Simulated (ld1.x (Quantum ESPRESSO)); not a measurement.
**thorium (Th): excitation energies, all-electron against TM**

ld1.x (Quantum ESPRESSO) 7.5 input, shortened:

```
&input
   title='Th', zed=90., rel=1, dft='PZ', iswitch=3,
   config='[Rn] 5f0 6d2 7s2 7p0'
 /
 &inputp
   pseudotype=2, tm=.true., lloc=1,
   nlcc=.true., new_core_ps=.true.
 /
4
6S  1  0   2.00   0.00  1.75  1.75  0.0
6D  3  2   2.00   0.00  3.45  3.45  0.0
5F  4  3   0.00   0.00  1.15  1.15  0.0
6P  2  1   6.00   0.00  1.95  1.95  0.0
 &test
   configts(1)='5f0 6s2 6p6 6d2 7s2 7p0'
 /
```

Occupied shells without a wave of their own: 7s. They enter only through the test configuration that unscreens the potential, and ld1.x also counts them in the model core charge.

Energies are relative to the spin-unpolarised reference configuration 5f0 6s2 6p6 6d2 7s2 7p0; without spin polarisation the order of configurations can differ from experiment. Spin-polarised rows fill each open shell by Hund’s rule, majority spin first. Not all tests gave a result: 2 of 9 tests not solved or not reliable. Left out of the table: 5f0 6s2 6p6 6d1 7s2 7p1 (solver errors, printed error -829 eV); 5f0 6s2 6p6 6d2 7s1 7p1 (solver errors, printed error -869 eV).

ld1.x takes every shell without a wave as core, so the model core holds the 7s electrons as well and exchange and correlation see them twice. This cancels in the reference configuration, but the file is broken for other ones, and its errors say nothing about a proper core correction.

| valence configuration | charge | ΔE all-electron (eV) | error AE − PS (meV) |
| --- | --- | --- | --- |
| 5f0 6s2 6p6 6d2 7s1 7p0 | +1 | 7.094 | -236 |
| 5f0 6s2 6p6 6d2 7s0 7p0 | +2 | 19.575 | -777 |
| 5f0 6s2 6p6 6d1 7s0 7p0 | +3 | 38.604 | -1239 |
| 5f0 6s2 6p6 6d2 7s1.5 7p0 | +0.5 | 2.904 | -87 |
| 5f0 6s2 6p6 6d0 7s0 7p0 | +4 | 65.947 | -1819 |
| 5f0 6s2 6p6 6d2 7s2 7p0 (spin-polarised) | 0 | -0.354 | -40 |
| 5f0 6s2 6p6 6d2 7s1 7p0 (spin-polarised) | +1 | 6.192 | -413 |

Levels in the configuration 5f0 6s2 6p6 6d0 7s0 7p0:

```json
{"level": "6s", "all-electron (eV)": "-78.756", "pseudo (eV)": "-79.113"}
{"level": "6p", "all-electron (eV)": "-55.272", "pseudo (eV)": "-55.647"}
```

Timing: the run behind this took 4.2 s of wall time on one thread (processor not recorded).
